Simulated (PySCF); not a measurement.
Molfile (atoms numbered from 1):
```
CH7GeN
     RDKit          3D

 10  9  0  0  0  0  0  0  0  0999 V2000
   -1.3132   -0.1791    0.3955 C   0  0  0  0  0  0  0  0  0  0  0  0
    0.3837    0.6660   -0.0453 Ge  0  0  0  0  0  4  0  0  0  0  0  0
    1.7123   -0.5796    0.2376 N   0  0  0  0  0  0  0  0  0  0  0  0
   -2.1395    0.5425    0.3185 H   0  0  0  0  0  0  0  0  0  0  0  0
   -1.2776   -0.5740    1.4207 H   0  0  0  0  0  0  0  0  0  0  0  0
   -1.5186   -1.0121   -0.2933 H   0  0  0  0  0  0  0  0  0  0  0  0
    0.6974    1.8409    0.9029 H   0  0  0  0  0  0  0  0  0  0  0  0
    0.3267    1.2148   -1.4975 H   0  0  0  0  0  0  0  0  0  0  0  0
    1.6554   -1.3918   -0.3722 H   0  0  0  0  0  0  0  0  0  0  0  0
    2.6534   -0.2013    0.1610 H   0  0  0  0  0  0  0  0  0  0  0  0
  1  2  1  0
  2  3  1  0
  1  4  1  0
  1  5  1  0
  1  6  1  0
  2  7  1  0
  2  8  1  0
  3  9  1  0
  3 10  1  0
M  END
```

Geometry: PBE0-D3(BJ)/def2-SVP; GIAO shifts from PySCF 2.14.0 with density-fitted response routines, gas phase, non-relativistic, averaged over equivalent atoms.

At PBE0/def2-SVP (95 basis functions, 6 s wall time on 1 thread of an Arm Neoverse V2, shared host):
```csv
atoms,δ (ppm)
C1,-2.6
Ge2,-69.4
N3,2.3
H7/H8,4.79
H4/H5/H6,0.27
H9/H10,-0.67
```

Referencing at the same level of theory: $^{13}$C (σref 193.72) and $^{1}$H (σref 31.34) against TMS; $^{73}$Ge (σref 1458.15) against GeMe4; NH3 for $^{15}$N (σref 269.84).

Estimate the result of repeating the calculation with mPW1PW91/pcSseg-2.

## Answers


```csv
atoms,δ at mPW1PW91/pcSseg-2,change
C1,-3.1,-0.5
Ge2,-61.1,+8.3
N3,3.0,+0.7
H7/H8,4.78,-0.01
H4/H5/H6,0.31,+0.04
H9/H10,-0.42,+0.25
```

References, each an isolated molecule treated in the same way: TMS for $^{13}$C (σref 183.53) and $^{1}$H (σref 31.29); $^{73}$Ge (σref 1330.68) against GeMe4; $^{15}$N (σref 260.49) against NH3.

The largest change is at Ge2 (germanium bonded to C, N, 2 H). Cost: 233 basis functions, 17 s wall time on 1 thread of an Arm Neoverse V2, shared host.

Relativistic effects, spin–orbit coupling among them, are left out; they matter for Ge and for the light atoms bonded to it. Experimental scales use liquid or dissolved standards, which lie at an offset from isolated NH3 (liquid NH3: subtract about 20 ppm).
